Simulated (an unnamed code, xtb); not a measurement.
One start relaxed at several levels (xtb for GFN2-xTB, else the unnamed code in def2-TZVP; the unnamed code runs unrestricted): TiCl2(OSiH3), reference geometry (rough xTB geometry).

```xyz
8

Ti     0.0668     1.2992     1.1572
Cl     1.8169     2.1621     1.9789
Cl    -1.6125     2.5840     1.0597
O      0.0503    -0.2027     0.3438
Si    -0.0606    -1.2557    -0.8879
H     -1.3673    -1.0380    -1.5325
H      0.0477    -2.6056    -0.3202
H      1.0586    -0.9433    -1.7989
```
Charge 0, spin multiplicity 2.

Saddle points are followed down their imaginary modes. Bonds are judged by distance (1.2 times the sum of covalent radii, 1.32 for bridging hydrogen, 1.5 where pieces are held stiffly; atoms across a flat four-ring of two O, N, S or halogen bridges, and doubly bridged s-block atoms, are not joined).

The multiplicity alone is fixed; the levels may sit in different spatial states.

```csv
level,first stationary point,lowering from it (kcal/mol),final structure,point group,Cl–Ti bonds (Å),O–Si bonds (Å),O–Ti bonds (Å),lowest mode (cm⁻¹),"rough cost (core-s, shared machine)"
GFN2-xTB,probably a shallow saddle point (29i cm⁻¹; another run reaches a lower structure with the same bonds),0.1,"same bonds, trigonal planar",Cs,2.116,1.624,1.705,11,-
PBE,very flat minimum (lowest mode 6 cm⁻¹; its symmetry is not resolved),0.0,"same bonds, trigonal planar",C1,2.214 to 2.215,1.670,1.788,6,300
PBE0,very flat minimum (lowest mode 11 cm⁻¹; its symmetry is not resolved),0.0,"same bonds, trigonal planar",C1,?,?,?,11,1000
```

### Question
Estimate the withheld PBE0 entries.

### Answer

- PBE0, Cl–Ti bonds (Å): 2.211
- PBE0, O–Si bonds (Å): 1.652
- PBE0, O–Ti bonds (Å): 1.777

The multiplicity was held at 2; other spin states were not compared, and one may lie lower.
GFN2-xTB: Another start of this set ends 1.17 kcal/mol lower at this level (largest angles at Ti of 121° and 121°, with a Ti···Si contact short enough for the distance rule to count it as a fourth bond; Cs).
GFN2-xTB: This xTB method has no spin polarisation; the multiplicity only sets the occupations.
PBE, PBE0: At the end point <S²> = 0.75.
